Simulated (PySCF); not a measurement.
CH8GaN, neutral, multiplicity 1. Atoms are numbered in the order given.

```xyz
11

Ga    -0.4832     0.1329     0.0000
H     -1.2659    -0.1221     1.3595
H     -1.2659    -0.1221    -1.3595
C      1.0031     1.4725     0.0000
H      0.5913     2.4956     0.0000
H      1.6429     1.3823    -0.8942
H      1.6429     1.3823     0.8942
N      0.7018    -1.7038     0.0000
H      1.3020    -1.7575    -0.8251
H      0.0997    -2.5291     0.0000
H      1.3020    -1.7575     0.8251
```
Charge 0, spin multiplicity 1.

Geometry optimised at B3LYP-D3(BJ)/def2-SVP. The structure was generated by enumeration; whether it is a known compound was not checked.

The numbers are results of B3LYP/def2-TZVPD in PySCF, not measurements.

Isolated molecule, no solvent.

```
Item                                                                                                            Result
---------------------------------------------------------------------------------------------  -----------------------
total energy                                                                                       -2022.63565 hartree
point group                                                                                                         Cs
highest occupied level                                                                                        -6.90 eV
lowest empty level                                                                                            -0.88 eV
orbital gap                                                                                                    6.02 eV
dipole moment                                                                                                0.982 e·Å
quadrupole, principal values (traceless, Buckingham form, about the centre of nuclear charge)  -7.06, -5.45, 12.51 D·Å
mean static polarisability                                                                        61.2 bohr³ (9.07 Å³)
polarisability, principal values                                                                57.9, 58.6, 67.2 bohr³
```
